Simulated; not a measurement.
Rf II, 103 electrons, occupied as [Rn] 5f13 7s2 7p2 (not the ground configuration).

Method: Dirac Kohn-Sham, PBE, spin-unpolarised, spherical densities, finite nucleus; open shells are shared between the two j in proportion to 2j + 1; Fermi nuclear charge, rms radius 5.95 fm (estimated from 0.836 A^(1/3) + 0.57 fm); computed with a radial shooting solver on a logarithmic mesh with Libxc functionals.

Energy parts (eV):
part                       energy
total                 -1053399.98
kinetic                1397446.46
electron-nucleus      -2817258.93
Hartree                 382867.84
exchange-correlation    -16455.36

Orbitals (lengths in bohr, moments of r in powers of bohr; r(max) is where P^2 peaks; r(90%) holds 90 % of the orbital's charge):
[
 {"orbital": "1s1/2", "occ.": "2", "eigenvalue (eV)": "-157142.6", "r(90%)": "0.0212", "<r^4>": "9.894e-08", "<r>": "0.01125", "r(max)": "0.006357"},
 {"orbital": "2s1/2", "occ.": "2", "eigenvalue (eV)": "-30847.01", "r(90%)": "0.0741", "<r^4>": "0.00001250", "<r>": "0.04625", "r(max)": "0.03978"},
 {"orbital": "2p1/2", "occ.": "2", "eigenvalue (eV)": "-29937.55", "r(90%)": "0.0632", "<r^4>": "6.793e-06", "<r>": "0.03662", "r(max)": "0.02712"},
 {"orbital": "2p3/2", "occ.": "4", "eigenvalue (eV)": "-22746.10", "r(90%)": "0.0792", "<r^4>": "0.00001646", "<r>": "0.04863", "r(max)": "0.03777"},
 {"orbital": "3s1/2", "occ.": "2", "eigenvalue (eV)": "-8096.505", "r(90%)": "0.180", "<r^4>": "0.0004451", "<r>": "0.1214", "r(max)": "0.1133"},
 {"orbital": "3p1/2", "occ.": "2", "eigenvalue (eV)": "-7664.929", "r(90%)": "0.172", "<r^4>": "0.0003664", "<r>": "0.1130", "r(max)": "0.1039"},
 {"orbital": "3p3/2", "occ.": "4", "eigenvalue (eV)": "-5955.926", "r(90%)": "0.202", "<r^4>": "0.0006947", "<r>": "0.1344", "r(max)": "0.1247"},
 {"orbital": "3d3/2", "occ.": "4", "eigenvalue (eV)": "-5278.926", "r(90%)": "0.179", "<r^4>": "0.0004255", "<r>": "0.1151", "r(max)": "0.09487"},
 {"orbital": "3d5/2", "occ.": "6", "eigenvalue (eV)": "-4961.466", "r(90%)": "0.187", "<r^4>": "0.0005051", "<r>": "0.1211", "r(max)": "0.1002"},
 {"orbital": "4s1/2", "occ.": "2", "eigenvalue (eV)": "-2221.904", "r(90%)": "0.374", "<r^4>": "0.008538", "<r>": "0.2612", "r(max)": "0.2510"},
 {"orbital": "4p1/2", "occ.": "2", "eigenvalue (eV)": "-2017.066", "r(90%)": "0.374", "<r^4>": "0.008390", "<r>": "0.2575", "r(max)": "0.2457"},
 {"orbital": "4p3/2", "occ.": "4", "eigenvalue (eV)": "-1545.019", "r(90%)": "0.429", "<r^4>": "0.01468", "<r>": "0.2977", "r(max)": "0.2845"},
 {"orbital": "4d3/2", "occ.": "4", "eigenvalue (eV)": "-1223.461", "r(90%)": "0.429", "<r^4>": "0.01438", "<r>": "0.2903", "r(max)": "0.2708"},
 {"orbital": "4d5/2", "occ.": "6", "eigenvalue (eV)": "-1141.779", "r(90%)": "0.444", "<r^4>": "0.01659", "<r>": "0.3016", "r(max)": "0.2813"},
 {"orbital": "4f5/2", "occ.": "6", "eigenvalue (eV)": "-718.2261", "r(90%)": "0.432", "<r^4>": "0.01469", "<r>": "0.2826", "r(max)": "0.2329"},
 {"orbital": "4f7/2", "occ.": "8", "eigenvalue (eV)": "-695.0145", "r(90%)": "0.440", "<r^4>": "0.01571", "<r>": "0.2879", "r(max)": "0.2374"},
 {"orbital": "5s1/2", "occ.": "2", "eigenvalue (eV)": "-542.5721", "r(90%)": "0.741", "<r^4>": "0.1335", "<r>": "0.5259", "r(max)": "0.5065"},
 {"orbital": "5p1/2", "occ.": "2", "eigenvalue (eV)": "-455.4523", "r(90%)": "0.765", "<r^4>": "0.1509", "<r>": "0.5388", "r(max)": "0.5145"},
 {"orbital": "5p3/2", "occ.": "4", "eigenvalue (eV)": "-328.8170", "r(90%)": "0.882", "<r^4>": "0.2672", "<r>": "0.6217", "r(max)": "0.5903"},
 {"orbital": "5d3/2", "occ.": "4", "eigenvalue (eV)": "-201.4754", "r(90%)": "0.973", "<r^4>": "0.3901", "<r>": "0.6716", "r(max)": "0.6192"},
 {"orbital": "5d5/2", "occ.": "6", "eigenvalue (eV)": "-182.9150", "r(90%)": "1.01", "<r^4>": "0.4583", "<r>": "0.6988", "r(max)": "0.6422"},
 {"orbital": "5f5/2", "occ.": "5.57143", "eigenvalue (eV)": "-39.6313", "r(90%)": "1.40", "<r^4>": "1.745", "<r>": "0.9025", "r(max)": "0.7313"},
 {"orbital": "5f7/2", "occ.": "7.42857", "eigenvalue (eV)": "-36.5112", "r(90%)": "1.44", "<r^4>": "1.975", "<r>": "0.9272", "r(max)": "0.7464"},
 {"orbital": "6s1/2", "occ.": "2", "eigenvalue (eV)": "-96.2792", "r(90%)": "1.60", "<r^4>": "2.880", "<r>": "1.130", "r(max)": "1.043"},
 {"orbital": "6p1/2", "occ.": "2", "eigenvalue (eV)": "-68.5001", "r(90%)": "1.76", "<r^4>": "4.249", "<r>": "1.233", "r(max)": "1.116"},
 {"orbital": "6p3/2", "occ.": "4", "eigenvalue (eV)": "-46.5023", "r(90%)": "2.12", "<r^4>": "8.853", "<r>": "1.476", "r(max)": "1.318"},
 {"orbital": "7s1/2", "occ.": "2", "eigenvalue (eV)": "-16.5061", "r(90%)": "3.98", "<r^4>": "108.7", "<r>": "2.783", "r(max)": "2.491"},
 {"orbital": "7p1/2", "occ.": "0.666667", "eigenvalue (eV)": "-10.8104", "r(90%)": "4.76", "<r^4>": "222.3", "<r>": "3.303", "r(max)": "2.917"},
 {"orbital": "7p3/2", "occ.": "1.33333", "eigenvalue (eV)": "-8.2428", "r(90%)": "5.64", "<r^4>": "434.4", "<r>": "3.912", "r(max)": "3.467"}
]

The highest occupied level is 7p3/2 at -8.243 eV. Summed over all electrons, <r^2> = 89.09 bohr^2, which gives a Langevin (diamagnetic) susceptibility term of -70.6 x 10^-6 cm^3/mol. The electron density at the nucleus is 1.719e+07 e/bohr^3. The density falls to 0.001 e/bohr^3 at r = 5.09 bohr.

The calculation behind this took 0.29 s on one thread (processor not recorded).
